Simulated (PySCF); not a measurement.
C₃H₉NSi₂, SMILES CC1=NC[SiH2][SiH2]1. Atoms are numbered in the order given.

```xyz
15

C      2.6119    -0.5372     0.0116
C      1.1244    -0.3758    -0.0852
N      0.4435    -1.2478    -0.7166
C     -0.9943    -1.1555    -0.8509
Si    -1.8106     0.3802     0.0002
Si     0.2510     1.1395     0.7389
H      2.9282    -0.5913     1.0664
H      2.9284    -1.4505    -0.5117
H      3.1258     0.3335    -0.4280
H     -1.4338    -2.0888    -0.4576
H     -1.2372    -1.1685    -1.9278
H     -2.7716    -0.0114     1.0753
H     -2.5079     1.2676    -0.9792
H      0.4894     1.1545     2.2153
H      0.7564     2.4239     0.1631
```
Charge 0, spin multiplicity 1.

Coordinates come from a PBE0-D3(BJ)/def2-SVP optimisation. This is a generated structure with no PubChem entry under its InChIKey; it may be hypothetical. One conformer was computed; it need not be the lowest.

All values below come from PBE/def2-TZVP in PySCF.

ESP charges are fitted to the potential on shells at 1.4 to 2.0 van der Waals radii. Atomic charges (e):

| atom | Löwdin | ESP fit | IAO | Mulliken | meta-Löwdin |
|---|---|---|---|---|---|
| C1 | -0.29 | -0.64 | -0.44 | -0.31 | -0.36 |
| C2 | -0.37 | 0.62 | -0.06 | 0.00 | -0.04 |
| N3 | 0.14 | -0.57 | -0.23 | -0.14 | -0.20 |
| C4 | -0.43 | 0.03 | -0.42 | -0.19 | -0.33 |
| Si5 | 0.16 | 0.04 | 0.36 | 0.04 | 0.27 |
| Si6 | 0.18 | 0.03 | 0.32 | 0.02 | 0.23 |
| H7 | 0.14 | 0.16 | 0.16 | 0.13 | 0.13 |
| H8 | 0.13 | 0.17 | 0.16 | 0.12 | 0.13 |
| H9 | 0.14 | 0.16 | 0.16 | 0.13 | 0.13 |
| H10 | 0.14 | 0.09 | 0.17 | 0.13 | 0.14 |
| H11 | 0.14 | 0.09 | 0.17 | 0.13 | 0.14 |
| H12 | -0.02 | -0.04 | -0.09 | -0.01 | -0.06 |
| H13 | -0.02 | -0.04 | -0.09 | -0.01 | -0.06 |
| H14 | -0.02 | -0.05 | -0.08 | -0.01 | -0.06 |
| H15 | -0.02 | -0.05 | -0.08 | -0.01 | -0.06 |

Computed Mayer and Wiberg (Löwdin basis) orders of the bonds:
```
bond     Mayer  Wiberg
-------  -----  ------
C1–C2     0.95    1.31
C2–N3     1.93    2.17
N3–C4     1.01    1.37
C4–Si5    0.95    1.10
C2–Si6    0.97    1.01
Si5–Si6   1.01    1.11
C1–H7     0.95    0.88
C1–H8     0.95    0.89
C1–H9     0.95    0.88
C4–H10    0.93    0.86
C4–H11    0.93    0.86
Si5–H12   0.93    0.93
Si5–H13   0.93    0.93
Si6–H14   0.92    0.92
Si6–H15   0.92    0.92
```
